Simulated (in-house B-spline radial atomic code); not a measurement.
Og⁶⁺. Computed with a B-spline radial atomic code. Model: all-electron spherical atom, spin shells full or empty, radial basis limit, no spin-orbit coupling, Breit or QED, empty-state partial waves extrapolated as (l+1/2)^-4, RPA, G0W0 and static COHSEX of the highest shell as one setting changes (uncorrelated shells keep exact exchange).

Configuration taken from the isoelectronic series.

Empty levels are discrete states of a finite basis, so the steps are uneven.

Without the two-electron picture change, core correlation of heavy ions comes too large.

Given: element Og; charge 6; filled core Rn; hamiltonian one-electron scalar X2C; mean-field start PBE; highest l of empty states 9; nuclear rms radius 6.1352 fm; lowest nl shells left uncorrelated 0; highest mean-field shell 7s; box radius 9.29 bohr.

Shell: 5f 7 7, 6d 5 5, 7s 1 1 (electrons up and down).

```
highest empty level kept (hartree)  RPA correlation energy (hartree)  G0W0 level (eV)  G0W0 minus most complete (meV)  COHSEX level (eV)  linearised minus solved G0W0 (meV)
                             16.33                           -2.7774          -94.124                           412.2            -96.015                                   2
                             32.67                           -3.6658          -94.302                             234             -96.45                                 2.1
                             57.17                           -4.4606          -94.387                             149            -96.655                                 2.1
                                98                                 ?                ?                               ?                  ?                                   ?
                            163.33                           -6.3731          -94.482                            53.8            -96.888                                 2.2
                               294                           -7.5387          -94.508                              28            -96.956                                 2.2
                               490                           -8.4254           -94.52                            15.9            -96.989                                 2.2
                               980                           -9.2106          -94.527                             9.1            -97.009                                 2.2
                              1960                           -9.9195          -94.531                             4.7            -97.023                                 2.2
                            4083.3                                 ?                ?                               ?                  ?                                   ?
                              9800                           -10.842          -94.535                             1.2            -97.034                                 2.2
                             32667                           -11.195          -94.536                               0            -97.038                                 2.2
```

Problem. What follows for highest empty level kept = 4083.3?

Solution. RPA correlation energy -10.393 hartree; G0W0 level -94.533 eV; G0W0 minus most complete 2.7 meV; COHSEX level -97.03 eV; linearised minus solved G0W0 2.2 meV.

Problem. What follows for highest empty level kept = 98?

Solution. RPA correlation energy -5.3125 hartree; G0W0 level -94.435 eV; G0W0 minus most complete 100.4 meV; COHSEX level -96.773 eV; linearised minus solved G0W0 2.2 meV.

Time and hardware: 12 timed runs behind this needed 1.8 to 3.8 s of wall time each (median 2.9 s), on one thread of Intel Xeon Platinum 8488C (Sapphire Rapids). The hosts were shared, so the times are rough.
